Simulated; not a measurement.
Harmonic frequencies (cm⁻¹) at PBE0-D4/def2-TZVP from the program: 26, 53, 96, 191, 218, 402, 428, 489, 536, 570, 587, 733, 829, 863, 870, 876, 892, 909, 945, 1584, 2147, 2156, 2176, 2213, 2231, 3602, 3696.

Each molecule was computed in one conformer, which needn't be the lowest.

Problem. Which molecule is it?
A. `[SiH3]B[SiH2]Cl`
B. `N[SiH2][GeH2][SH]`
C. `N[SiH2][S][GeH3]`
D. `C[SiH2][SiH](O)F`

Solution. C.

Wall times of runs on species here: PBE0-D4/def2-TZVP vibrational analysis (4 runs), 90 s to 6.4 min each. They ran on 2 to 4 threads of various Arm Neoverse and Intel Xeon processors (where recorded). Some shared hosts; development build.
